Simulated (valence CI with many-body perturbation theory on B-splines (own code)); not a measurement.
The numbers below are computed, except where a source is named.
# Fr64+ in three bases

Method: valence CI with perturbative core correlation (CI+MBPT): five valence electrons over a frozen Dirac-Fock core [Ar], radial functions for each j: 7 s, 7 p, 8 d, 6 f, 4 g, 1 h, with the one-electron correlation potential Σ1 (screened to all orders), the two-electron term Σ2, the three-electron term Σ3, Breit, model QED; selected single and double excitations, second order for the rest, scaled by the run's own slope (own B-spline code, finite nucleus).

No measured spectrum was set against this ion. As an estimate, large intervals hold to a few tenths of a per cent, small ones and those within an open d or f shell to about a per cent. Among the levels kept, up to 340 cm⁻¹ of a level comes from second order outside the variational space, and about a tenth of that is noise between levels of different J, which matters for small intervals. The list stops below the first excitations out of the core. Only levels of the ground parity were solved; by the run's estimate the other parity begins above the list, which can be wrong where configurations are misplaced.

The reference run has the lowest level (3d3/2^4 3d5/2) J=5/2 and an ionisation energy of 7172.31 eV. Its largest variational space holds 19994 state functions.

Levels are named by their leading jj configuration (3d3/2^4 stands for four electrons in 3d with j = 3/2), which in mixed levels can hold well under half, so a name can repeat and another be missing. Letters in brackets count levels of one name in rising energy.

Changed runs:
A. basis 6 s, 6 p, 5 d, 5 f, 1 g
B. basis 5 s, 5 p, 4 d, 4 f

Excitation energies of the reference run in cm⁻¹, and shifts in cm⁻¹:

```csv
Level,Reference,A,B
(3d3/2^3 3d5/2^2) J=5/2 [a],1111410,-272,-613
(3d3/2^3 3d5/2^2) J=7/2 [a],1218580,-87,+153
(3d3/2^3 3d5/2^2) J=11/2,1224020,+8.4,+207
(3d3/2^3 3d5/2^2) J=3/2 [a],1243480,-126,+63
(3d3/2^3 3d5/2^2) J=9/2,1287810,+1.3,+622
(3d3/2^3 3d5/2^2) J=5/2 [b],1331870,+33,+937
(3d3/2^3 3d5/2^2) J=7/2 [b],1372030,+68,+1000
(3d3/2^3 3d5/2^2) J=1/2,1384830,-26,+956
(3d3/2^3 3d5/2^2) J=3/2 [b],1566340,+169,+1522
(3d3/2^2 3d5/2^3) J=5/2 [a],2318410,-370,-734
(3d3/2^2 3d5/2^3) J=11/2,2402470,-151,-32
(3d3/2^2 3d5/2^3) J=7/2,2406470,-253,-43
Ionisation energy (eV),7172.31,-0.10,-0.21
```

Time and hardware: 3 timed runs behind this needed 20 to 42 s of wall time each, on one thread of Arm Neoverse V1. The hosts were shared with other jobs, which can slow a run.
